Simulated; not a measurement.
All-electron atom: U in [Rn] 5f1.5 6d1 7s2 7p1.5 (fractional occupations, a model configuration).

Method: scalar-relativistic Kohn-Sham, r2SCAN, spin-unpolarised, spherical densities, finite nucleus; meta-GGA in the generalised Kohn-Sham scheme; Fermi nuclear charge, rms radius 5.8571 fm; computed with a radial shooting solver on a logarithmic mesh with Libxc functionals.

Energy parts (eV):
total: -760949.23
kinetic: 893730.90
electron-nucleus: -1924113.61
Hartree: 282262.88
exchange-correlation: -12829.40

Orbitals (lengths in bohr, moments of r in powers of bohr; <r^-3> diverges for s and p1/2):
orbital  occ.  eigenvalue (eV)       <r^4>   <1/r>  <r^-3>
1s          2        -116061.9   1.962e-07   122.6       -
2s          2        -21747.89  0.00002686   28.91       -
2p          6        -18079.40  0.00002444   24.15   47510
3s          2        -5515.149   0.0009454   10.67       -
3p          6        -4492.900    0.001128   9.328   11550
3d         10        -3601.083   0.0008734   8.645    1280
4s          2        -1422.912     0.01910   4.649       -
4p          6        -1087.702     0.02647   4.098    3034
4d         10        -747.6918     0.03341   3.699   306.9
4f         14        -387.9414     0.03879   3.352   68.35
5s          2        -326.0680      0.3487   2.087       -
5p          6        -222.5344      0.5694   1.807   711.5
5d         10        -111.7629       1.159   1.505   59.37
6s          2         -57.3253       7.821  0.9099       -
6p          6         -31.0388       17.39  0.7399   126.3
5f        1.5         -11.7815       9.612  0.9828   6.357
7s          2          -6.7825       352.7  0.3408       -
6d          1          -6.2047       125.2  0.4807   5.884
7p        1.5          -2.4843        1201  0.2504   12.44

The highest occupied level is 7p at -2.484 eV. The density falls to 0.001 e/bohr^3 at r = 5.78 bohr. Summed over all electrons, <r^2> = 128.0 bohr^2, which gives a Langevin (diamagnetic) susceptibility term of -101 x 10^-6 cm^3/mol. The electron density at the nucleus is 6.764e+06 e/bohr^3 (large components only).

Timing: the calculation behind this needed 0.16 s (wall time) on one thread of Intel Xeon Platinum 8375C. The host was shared with other jobs, which can slow a run.
